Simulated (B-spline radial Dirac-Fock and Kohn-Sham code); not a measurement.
Scattering functions of Db⁶⁹⁺

System: dubnium as Db⁶⁹⁺, [Ar] 3d10 4s2 4p6 (predicted ground configuration).

The computed values come from a radial finite-basis atomic code: Dirac-Fock densities. f₀ is the Fourier transform of the spherical electron density, S the Waller-Hartree incoherent function, and s = sin θ/λ. The electron scattering factor follows from the Mott-Bethe formula f_e = 0.023934 Å⁻¹·(Z − f₀)/s².

| s (Å⁻¹) | f₀ | S | f_e (Å) |
| --- | --- | --- | --- |
| 0 | 36.000 | 0.000 | – |
| 0.04 | 35.990 | 0.010 | 1032.307 |
| 0.05 | 35.984 | 0.016 | 660.731 |
| 0.06 | 35.977 | 0.023 | 458.888 |
| 0.08 | 35.959 | 0.041 | 258.191 |
| 0.1 | 35.936 | 0.064 | 165.297 |
| 0.13 | 35.892 | 0.109 | 97.871 |
| 0.16 | 35.837 | 0.164 | 64.662 |
| 0.2 | 35.746 | 0.255 | 41.438 |
| 0.25 | 35.605 | 0.396 | 26.575 |
| 0.32 | 35.356 | 0.641 | 16.278 |
| 0.4 | 35.003 | 0.984 | 10.471 |
| 0.5 | 34.465 | 1.497 | 6.753 |
| 0.64 | 33.546 | 2.341 | 4.175 |
| 0.8 | 32.299 | 3.435 | 2.719 |
| 1.01 | 30.426 | 4.981 | 1.750 |
| 1.28 | 27.806 | 7.005 | 1.128 |
| 1.61 | 24.588 | 9.383 | 0.742 |
| 2.04 | 20.812 | 12.217 | 0.484 |
| 2.57 | 17.125 | 15.177 | 0.318 |
| 3.24 | 13.736 | 18.068 | 0.208 |
| 4.09 | 10.577 | 20.956 | 0.135 |
| 5.16 | 7.745 | 23.982 | 0.087 |

f₀ starts at the number of electrons, 36, and has fallen to half at s ≈ 2.44 Å⁻¹. The sum of ⟨r²⟩ over the electrons is 0.8670 bohr². For an ion f_e diverges as s goes to zero, because of the net charge.
